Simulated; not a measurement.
Values are calculated unless marked as measured or tabulated.
Trend from Hf+ to Rn+: ionisation energy by Delta-SCF between NIST ground configurations, and size. Code: a radial shooting solver on a logarithmic mesh with Libxc functionals. Model: Dirac Kohn-Sham, PBEsol, spin-unpolarised, spherical densities, finite nucleus; open shells fill j = l - 1/2 first; Fermi nuclear charge, rms radius of each element as measured or else 0.836 A^(1/3) + 0.57 fm.

Hf+: configuration [Xe] 4f14 5d1 6s2; IE (eV) 15.269; NIST (eV) 14.61; kind theory; -e(HOMO) (eV) 10.997 (5d3/2); outermost 6s1/2; <r> outermost (bohr) 3.11; r at 0.001 e/bohr^3 (bohr) 4.57
Ta+: configuration [Xe] 4f14 5d3 6s1; IE (eV) 14.858; NIST (eV) 16.2; kind semi-emp.; -e(HOMO) (eV) 10.705 (5d3/2); outermost 6s1/2; <r> outermost (bohr) 3.07; r at 0.001 e/bohr^3 (bohr) 4.36
W+: configuration [Xe] 4f14 5d4 6s1; IE (eV) 15.548; NIST (eV) 16.4; kind semi-emp.; -e(HOMO) (eV) 11.956 (5d3/2); outermost 6s1/2; <r> outermost (bohr) 2.96; r at 0.001 e/bohr^3 (bohr) 4.29
Re+: configuration [Xe] 4f14 5d5 6s1; IE (eV) 16.227; NIST (eV) 16.6; kind semi-emp.; -e(HOMO) (eV) 12.387 (5d5/2); outermost 6s1/2; <r> outermost (bohr) 2.86; r at 0.001 e/bohr^3 (bohr) 4.22
Os+: configuration [Xe] 4f14 5d6 6s1; IE (eV) 16.850; NIST (eV) 17; kind semi-emp.; -e(HOMO) (eV) 13.105 (6s1/2); outermost 6s1/2; <r> outermost (bohr) 2.78; r at 0.001 e/bohr^3 (bohr) 4.15
Ir+: configuration [Xe] 4f14 5d7 6s1; IE (eV) 17.431; NIST (eV) 17.0; kind semi-emp.; -e(HOMO) (eV) 13.554 (6s1/2); outermost 6s1/2; <r> outermost (bohr) 2.70; r at 0.001 e/bohr^3 (bohr) 4.08
Pt+: configuration [Xe] 4f14 5d9; IE (eV) 19.357; NIST (eV) 18.6; kind exp.; -e(HOMO) (eV) 13.757 (5d5/2); outermost 5d5/2; <r> outermost (bohr) 1.68; r at 0.001 e/bohr^3 (bohr) 3.84
Au+: configuration [Xe] 4f14 5d10; IE (eV) 20.576; NIST (eV) 20.20; kind exp.; -e(HOMO) (eV) 14.759 (5d5/2); outermost 5d5/2; <r> outermost (bohr) 1.60; r at 0.001 e/bohr^3 (bohr) 3.78
Hg+: configuration [Xe] 4f14 5d10 6s1; IE (eV) 19.004; NIST (eV) 18.757; kind exp.; -e(HOMO) (eV) 14.759 (6s1/2); outermost 6s1/2; <r> outermost (bohr) 2.50; r at 0.001 e/bohr^3 (bohr) 3.89
Tl+: configuration [Hg]; IE (eV) 20.838; NIST (eV) 20.428; kind exp.; -e(HOMO) (eV) 16.369 (6s1/2); outermost 6s1/2; <r> outermost (bohr) 2.38; r at 0.001 e/bohr^3 (bohr) 3.94
Pb+: configuration [Hg] 6p1; IE (eV) 14.860; NIST (eV) 15.032; kind exp.; -e(HOMO) (eV) 10.975 (6p1/2); outermost 6p1/2; <r> outermost (bohr) 2.77; r at 0.001 e/bohr^3 (bohr) 4.13
Bi+: configuration [Hg] 6p2; IE (eV) 16.713; NIST (eV) 16.703; kind exp.; -e(HOMO) (eV) 12.597 (6p1/2); outermost 6p1/2; <r> outermost (bohr) 2.59; r at 0.001 e/bohr^3 (bohr) 4.20
Po+: configuration [Hg] 6p3; IE (eV) 15.766; NIST (eV) 19; kind semi-emp.; -e(HOMO) (eV) 11.863 (6p3/2); outermost 6p3/2; <r> outermost (bohr) 2.73; r at 0.001 e/bohr^3 (bohr) 4.28
At+: configuration [Hg] 6p4; IE (eV) 17.455; NIST (eV) 17.88; kind semi-emp.; -e(HOMO) (eV) 13.338 (6p3/2); outermost 6p3/2; <r> outermost (bohr) 2.57; r at 0.001 e/bohr^3 (bohr) 4.28
Rn+: configuration [Hg] 6p5; IE (eV) 19.099; NIST (eV) 19.0; kind theory; -e(HOMO) (eV) 14.779 (6p3/2); outermost 6p3/2; <r> outermost (bohr) 2.44; r at 0.001 e/bohr^3 (bohr) 4.25

Reference values: NIST Atomic Spectra Database (exp. = measured, semi-emp. = semi-empirical, theory = theoretical value adopted there). Spin polarisation and multiplet splitting are left out, so open shells lie too high by an amount that depends on their filling.

Beside tabulated values, note that spin-unpolarised runs miss the spin-polarisation part of the exchange energy of open shells.

Run times: 30 timed runs behind this needed 0.21 to 0.25 s of wall time each (median 0.22 s), on one thread (processor not recorded).
